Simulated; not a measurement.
Geometry optimisation, DFT PBE-D3(BJ), scalar-relativistic, plane waves, PAW.

Input:

```yaml
crystal:
  lattice:
    - [10.04, 0.0, 0.0]
    - [-5.02, 8.694895, 0.0]
    - [0.0, 0.0, 13.0]
  atoms:
    - { symbol: B, position: [0.0, 0.0, 0.0769231] }
    - { symbol: "N", position: [0.1666667, 0.0833333, 0.0769231] }
    - { symbol: B, position: [0.0, 0.25, 0.0769231] }
    - { symbol: "N", position: [0.1666667, 0.3333333, 0.0769231] }
    - { symbol: B, position: [0.0, 0.5, 0.0769231] }
    - { symbol: "N", position: [0.1666667, 0.5833333, 0.0769231] }
    - { symbol: B, position: [0.0, 0.75, 0.0769231] }
    - { symbol: "N", position: [0.1666667, 0.8333333, 0.0769231] }
    - { symbol: B, position: [0.25, 0.0, 0.0769231] }
    - { symbol: "N", position: [0.4166667, 0.0833333, 0.0769231] }
    - { symbol: B, position: [0.25, 0.25, 0.0769231] }
    - { symbol: "N", position: [0.4166667, 0.3333333, 0.0769231] }
    - { symbol: B, position: [0.25, 0.5, 0.0769231] }
    - { symbol: "N", position: [0.4166667, 0.5833333, 0.0769231] }
    - { symbol: B, position: [0.25, 0.75, 0.0769231] }
    - { symbol: "N", position: [0.4166667, 0.8333333, 0.0769231] }
    - { symbol: B, position: [0.5, 0.0, 0.0769231] }
    - { symbol: "N", position: [0.6666667, 0.0833333, 0.0769231] }
    - { symbol: B, position: [0.5, 0.25, 0.0769231] }
    - { symbol: "N", position: [0.6666667, 0.3333333, 0.0769231] }
    - { symbol: B, position: [0.5, 0.5, 0.0769231] }
    - { symbol: "N", position: [0.6666667, 0.5833333, 0.0769231] }
    - { symbol: B, position: [0.5, 0.75, 0.0769231] }
    - { symbol: "N", position: [0.6666667, 0.8333333, 0.0769231] }
    - { symbol: B, position: [0.75, 0.0, 0.0769231] }
    - { symbol: "N", position: [0.9166667, 0.0833333, 0.0769231] }
    - { symbol: B, position: [0.75, 0.25, 0.0769231] }
    - { symbol: "N", position: [0.9166667, 0.3333333, 0.0769231] }
    - { symbol: B, position: [0.75, 0.5, 0.0769231] }
    - { symbol: "N", position: [0.9166667, 0.5833333, 0.0769231] }
    - { symbol: B, position: [0.75, 0.75, 0.0769231] }
    - { symbol: "N", position: [0.9166667, 0.8333333, 0.0769231] }
    - { symbol: C, position: [0.193289, 0.7282511, 0.1961538] }
    - { symbol: O, position: [0.193289, 0.7282511, 0.2853846] }
basis:
  ecutwfc: 420.0
kpoints:
  mp_grid: { grid: [1, 1, 1] }
hamiltonian:
  xc: pbe
  dispersion: d3bj
scf:
  occupations: { method: fermi_dirac, width: 0.05 }
  lower_state_search: "off"
relax:
  f_tol: 0.03
  max_steps: 60
  adjacent_minimum: "off"
```

Command:

```bash
$ dft run input.yaml --threads 2 --pin off --max-ram 5120MiB --backend cpu --events-out ev --progress --plain --runs-dir out
```

**Question.** Where does it end, and by what steps?

**Answer.** The forces met the threshold. The force dipped under the threshold on the way, but the program's further checks kept it going. Limits of this set-up: coarse k mesh, slab without dipole correction. After 37 steps the energy has fallen by 3.101 eV; C33 moved furthest, 1.86 Å. Parted: B15–C33.

```
step  energy less start (eV)  largest force component (eV/Å)  accepted
   0                  0.0000                           5.763       yes
   2                 -2.0201                           1.335       yes
   4                 -2.3983                           1.236       yes
   6                 -2.8958                           1.309       yes
   8                 -3.0676                           0.649       yes
  10                 -3.0740                           0.091       yes
  12                 -3.0810                           0.030       yes
  14                 -3.0822                           0.189       yes
  16                 -3.0838                           0.103       yes
  18                 -3.0861                           0.358       yes
  20                 -3.0897                           0.056       yes
  22                 -3.0499                           2.665        no
  24                 -3.0933                           0.284       yes
  26                 -3.0950                           0.147       yes
  28                 -3.0970                           0.221       yes
  30                 -3.0993                           0.186       yes
  32                 -3.1000                           0.010       yes
  34                 -3.1008                           0.243       yes
  36                 -3.1013                           0.028       yes
  37                 -3.1013                           0.027       yes
```

```xyz
34
Lattice="10.0400 0.0000 0.0000 -5.0200 8.6949 0.0000 0.0000 0.0000 13.0000" Properties=species:S:1:pos:R:3
B -0.027 0.014 0.936
N 1.228 0.739 0.934
B -1.282 2.188 0.935
N -0.027 2.913 0.932
B -2.537 4.361 0.926
N -1.282 5.086 0.916
B -3.792 6.535 0.929
N -2.537 7.260 0.919
B 2.483 0.014 0.929
N 3.738 0.739 0.933
B 1.228 2.188 0.935
N 2.483 2.912 0.935
B -0.026 4.362 0.925
N 1.228 5.086 0.924
B -1.282 6.536 0.913
N -0.027 7.260 0.922
B 4.993 0.014 0.930
N 6.248 0.739 0.937
B 3.738 2.188 0.936
N 4.993 2.912 0.937
B 2.483 4.362 0.933
N 3.738 5.086 0.936
B 1.228 6.535 0.929
N 2.483 7.260 0.936
B 7.503 0.014 0.937
N 8.758 0.739 0.937
B 6.248 2.188 0.936
N 7.503 2.913 0.934
B 4.993 4.362 0.936
N 6.248 5.086 0.931
B 3.738 6.535 0.937
N 4.993 7.260 0.935
C -0.766 5.913 4.094
O -1.798 6.299 4.368
```

Whether the end is a true minimum wasn't checked by a vibrational analysis.

The run took 2.4 min on 2 threads of Intel(R) Xeon(R) Platinum 8488C (Sapphire Rapids), on a shared host, peak memory 0.91 GiB.
